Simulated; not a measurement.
`CB(C)[SiH2]N` + `CS[SiH](F)S` → `N[SiH2][SiH](F)S` + `CSB(C)C`  (redistribution)

Gas-phase electronic energies from the program, PBE0-D4/def2-TZVP geometries. CCSD(T)/CBS is the MP2 limit (def2-TZVPP, def2-QZVPP) plus CCSD(T) − MP2 in def2-TZVPP, frozen cores. Functionals use def2-TZVPP. B3LYP here is the variant with VWN-RPA as its local correlation; programs differ in this. One conformer a species, not always the lowest.

```csv
level,ΔE (kJ/mol)
B3LYP,-55.7
HF/def2-QZVPP,-43.2
```

**Question.** What does CCSD(T)/CBS give? (Estimate.)

**Answer.** Computed: -55.2 kJ/mol. The listed levels differ from it by -0.5, 12.0 kJ/mol.

Largest T1 diagnostic among the species: 0.012.

In def2-TZVPP, CCSD(T) changes the Hartree–Fock value by −13.5 kJ/mol (the triples alone add −3.0 kJ/mol) and MP2 changes it by −13.9 kJ/mol. From PBE to PBE0 (25 % exact exchange), in def2-TZVPP and without D4, ΔE moves by +3.4 kJ/mol.

CCSD(T)/CBS has its own doubt, a few kJ/mol and more with outer-core shells, so smaller differences from it don't rank the levels.

Wall-clock times of runs on species here (10 to 15 atoms): PBE0-D4/def2-TZVPP single point (4 runs), 3.1 to 4.1 s each; CCSD(T)/def2-TZVPP single point (4 runs), 3 to 7.3 min each. They ran on 4 threads of Arm Neoverse V1 or Arm Neoverse V2 (where recorded). Some hosts were shared, so the times are rough. The program was a development build.
